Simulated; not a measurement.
A set of 12 reactions (ligand exchange), with CCSD(T)/CBS values in kJ/mol:

| reaction | ΔE |
| --- | --- |
| `FC[TeH]` + PH₃ → `P[TeH]` + `CF` | -71.4 |
| `C[S][Cd][F]` + H₂S → `[F][Cd][SH]` + CH₃SH | -11.2 |
| `O[Si@@H](F)N[Si@@H](O)F` + `O[SiH](O)S` → `O[SiH](O)S[SiH](O)F` + `N[SiH](O)F` | 3.2 |
| `[NH2][Ti]([F])([F])[F]` + H–F → `[F][Ti]([F])([F])[F]` + NH₃ | -85.5 |
| `C[SiH](C)[SnH3]` + `[NH2][AlH2]` → `C[SiH](C)[NH][AlH2]` + `[SnH4]` | -31.2 |
| `FB[O][InH2]` + `[NH2][GeH2][OH]` → `[NH2][GeH2][O]BF` + `[OH][InH2]` | 9.9 |
| `[F][Hf]([SH])([SH])[SH]` + H₂S → `[SH][Hf]([SH])([SH])[SH]` + H–F | 80.3 |
| `O=C(O)O[SiH3]` + `S[CH2][GeH3]` → `[SiH3]S[CH2][GeH3]` + `O=C(O)O` | 25.6 |
| `C[S][AlH][F]` + `N[SiH3]` → `[F][AlH][NH][SiH3]` + CH₃SH | 0.3 |
| `F[SiH](Cl)C#[C][GeH3]` + `[GeH3][TeH]` → `[GeH3][Te][GeH3]` + `C#C[SiH](F)Cl` | -52.5 |
| `[F][GaH][ZnH]` + CH₃OH → `C[O][ZnH]` + `[F][GaH2]` | 7.7 |
| `N[Si](O)(F)F` + CH₃OH → `CO[Si](N)(F)F` + H₂O | -3.7 |

Calculated with an electronic-structure code (gas phase, PBE0-D4/def2-TZVP geometries, no zero-point term in ΔE). CCSD(T)/CBS adds triple-zeta CCSD(T) − MP2 to the extrapolated MP2 energy (def2 sets, frozen cores). This one scheme is used for every species. DFT in def2-TZVPP. B3LYP here is the variant with VWN-RPA as its local correlation; programs differ in this. def2 core potentials past Kr. For Cd, Ga, Ge, Hf, In, Sn, Te, Ti outer-core shells are correlated without core-valence functions, which leaves a few kJ/mol of doubt a bond. Scalar relativity is left out up to krypton. Each species was taken in one conformer, which may not be the lowest.

Problem. Give the mean, mean absolute and largest difference (level minus CCSD(T)/CBS, kJ/mol) for: PBE-D4, r2SCAN-D4, PBE0-D4, ωB97X-V, ωB97M-V, B2PLYP, PBE, PBE0, B3LYP, MP2/def2-TZVPP, MP2/def2-QZVPP, SCS-MP2/def2-QZVPP, HF/CBS(def2), CCSD/CBS(def2). (Estimate.)

Solution. Computed: 
```json
{"level": "PBE-D4", "mean": "-0.9", "mean absolute": "7.3", "largest": "-14.9"}
{"level": "r2SCAN-D4", "mean": "-1.3", "mean absolute": "5.1", "largest": "-19.7"}
{"level": "PBE0-D4", "mean": "-1.2", "mean absolute": "5.3", "largest": "-11.7"}
{"level": "ωB97X-V", "mean": "-0.3", "mean absolute": "5.1", "largest": "19.2"}
{"level": "ωB97M-V", "mean": "-0.2", "mean absolute": "4.1", "largest": "14.3"}
{"level": "B2PLYP", "mean": "-0.2", "mean absolute": "5.0", "largest": "-14.2"}
{"level": "PBE", "mean": "0.4", "mean absolute": "8.1", "largest": "-18.0"}
{"level": "PBE0", "mean": "-0.1", "mean absolute": "6.0", "largest": "-12.4"}
{"level": "B3LYP", "mean": "1.7", "mean absolute": "6.0", "largest": "23.8"}
{"level": "MP2/def2-TZVPP", "mean": "-2.9", "mean absolute": "3.8", "largest": "-12.0"}
{"level": "MP2/def2-QZVPP", "mean": "-3.0", "mean absolute": "3.2", "largest": "-10.9"}
{"level": "SCS-MP2/def2-QZVPP", "mean": "-1.4", "mean absolute": "3.3", "largest": "-10.3"}
{"level": "HF/CBS(def2)", "mean": "0.6", "mean absolute": "11.6", "largest": "27.1"}
{"level": "CCSD/CBS(def2)", "mean": "0.7", "mean absolute": "1.6", "largest": "5.4"}
```

The largest T1 diagnostic in the set is 0.024, for `[NH2][Ti]([F])([F])[F]` (customary mark 0.02).

CCSD(T)/CBS is a level of theory with its own doubt, and the functionals carry their triple-zeta basis error, so these figures describe this set and don't rank the functionals.

Wall-clock times of runs on species here (2 to 15 atoms): PBE-D4/def2-TZVPP single point (44 runs), 0.2 to 6.5 s each on 2 to 4 threads, plus one NVIDIA H100 GPU for 4 of the runs; r2SCAN-D4/def2-TZVPP single point (44 runs), 0.45 to 12 s each on 2 to 4 threads, plus one NVIDIA H100 GPU for 4 of the runs; B97M-V/def2-TZVPP single point (40 runs), 0.45 to 19 s each on 2 to 4 threads, plus one NVIDIA H100 GPU for one of the runs; CCSD(T)/def2-QZVPP single point (15 runs), 0.75 to 87 s each on 2 to 4 threads, plus one NVIDIA H100 GPU for 5 of the runs; PBE0-D4/def2-TZVP relaxation (44 runs), 0.6 to 75 s each on 2 to 4 threads, plus one NVIDIA H100 GPU for 5 of the runs; PBE0-D4/def2-TZVP vibrational analysis (40 runs), 0.8 s to 3.5 min each on 2 to 4 threads, plus one NVIDIA H100 GPU for 2 of the runs. They ran on various AMD EPYC, Arm Neoverse and Intel Xeon processors (where recorded). Some hosts and some GPUs were shared, and the program was a development build.
